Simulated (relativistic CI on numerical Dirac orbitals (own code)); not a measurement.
**Calculated levels, Cn2+**

These numbers are calculated, not measured: Dirac-Coulomb-Breit CI, KLI orbitals optimised for each configuration, QED by a radiative potential, valence Slater integrals scaled by 0.85, P86 correlation energy added to each configuration (own radial code, finite nucleus).

CI space (outside the closed core [Rn] 5f14): 6d9 7s, 6d10, 6d8 7s2, 6d9 7p, 6d7 7s2 7p, 6d9 7d, 6d8 7s 7p, 6d8 7s 6f, 6d9 8s, 6d8 7s 8s, 6d7 7s2 6f, 6d9 8p, 6d8 7s 7d, 6d8 7s 8p, 6d9 6f, 6d9 9s, 6d9 8d, 6d8 7s 9s, 6d9 9p, 6d9 7f, 6d8 7s 8d, 6d9 5g, 6d8 7s 9p, 6d9 10s, 6d8 7p 7d, 6d8 7s 7f, 6d9 9d, 6d9 10p, 6d8 7s 10s, 6d8 7s 10p, 6d7 7s2 7d, 6d6 7s2 7p 7d, 6d6 7s2 6f 7d. Double excitations out of closed p, d and f shells are left out; levels of such configurations are missing from the list, as are those of other unlisted configurations, and high levels can miss mixing partners.

```csv
No.,Configuration,Term,J,E (cm⁻¹),%,Next component (%),Landé g
1,6d9 7s,3D,3,0.0,100,,1.334
2,6d9 7s,1D,2,1293.4,37,28 3D,1.075
3,6d8 7s2,3F,4,3170.7,91,9 1G,1.228
4,6d10,1S,0,3324.8,83,11 6d8 7s2 1S,
5,6d9 7s,3D,2,11932.7,42,25 6d8 7s2 1D,1.162
6,6d9 7s,3D,1,24146.9,100,,0.498
7,6d8 7s2,3F,3,25642.9,100,,1.083
8,6d8 7s2,3P,0,26917.1,63,23 1S,
9,6d8 7s2,3P,2,28487.9,40,35 6d9 7s 1D,1.229
10,6d8 7s2,3F,2,34801.7,47,20 6d9 7s 1D,0.950
11,6d8 7s2,3P,1,36253.2,100,,1.501
12,6d8 7s2,1G,4,38321.6,91,9 3F,1.021
13,6d8(3F) 7s<4F> 7p,5D°,4,52898.5,53,22 5F°,1.387
14,6d9 7p,3P°,2,55719.9,19,16 6d8 7s 7p 3D°,1.325
15,6d8 7s2,1D,2,56286.3,44,40 3F,0.916
16,6d9 7p,3F°,3,60661.9,21,13 1F°,1.159
17,6d8(3F) 7s<4F> 7p,3G°,5,60798.5,32,28 5F°,1.268
18,6d8(1D) 7s<2D> 7p,3D°,1,62340.2,19,19 3P°,1.255
19,6d8(1D) 7s<2D> 7p,3F°,2,63080.8,27,10 1D°,0.934
20,6d7(4F) 7p,5D°,4,64665.9,33,27 3F°,1.315
21,6d8(3F) 7s<4F> 7p,5D°,3,65005.9,23,20 5F°,1.247
22,6d8(3F) 7s<2F> 7p,3G°,4,67632.9,28,24 5G°,1.115
23,6d7(4F) 7p,3G°,5,69518.7,36,19 5F°,1.203
24,6d8(3P) 7s<4P> 7p,5P°,2,69663.0,25,21 6d9 7p 3P°,1.522
25,6d8 7s 7p,3D°,3,73367.5,16,15 5D°,1.224
26,6d8(1S) 7s<2S> 7p,3P°,0,75852.4,49,43 5D°,
27,6d8 7s2,1S,0,76990.3,66,32 3P,
28,6d7(2P) 7p,3D°,2,77893.2,18,16 6d8 7s 7p 3F°,1.003
29,6d8(1D) 7s<2D> 7p,3D°,1,77956.8,24,14 6d7 7s2 7p 3P°,0.994
30,6d7 7s2 7p,3D°,2,80091.7,17,16 6d8 7s 7p 5F°,1.208
```

Energies count from the lowest computed level; ° marks odd parity. Percentages are summed over parent terms; the parents shown are those of the largest component, closed shells are left out there, and <> holds an intermediate term.

The mean weight of the leading LS term, summed over parents, in these 30 levels is 48 %, and that of the leading jj configuration (from the same eigenvectors) 73 %, so jj coupling describes them better and the LS labels are nominal.

For a near-neutral ion this model can misplace configurations by up to about 10,000 cm⁻¹ (more where the count of f electrons changes) and terms by 10 to 25 % of their spread. Rates follow the energies as ν³ (E1, M1) or ν⁵ (E2), so they and the lifetimes can be off by large factors. The fine structure of a lone outer electron comes out too small, for d and f at times inverted, and misplaced configurations move strength between like terms.

LS names give the leading component of a level, which can be under half, so a name can repeat, a term be missing and a line seem to break the LS rules.

Time and hardware: the calculation behind this needed 11 s of wall time on one thread of AMD EPYC 9R45 (Zen 5). The host was shared with other jobs.
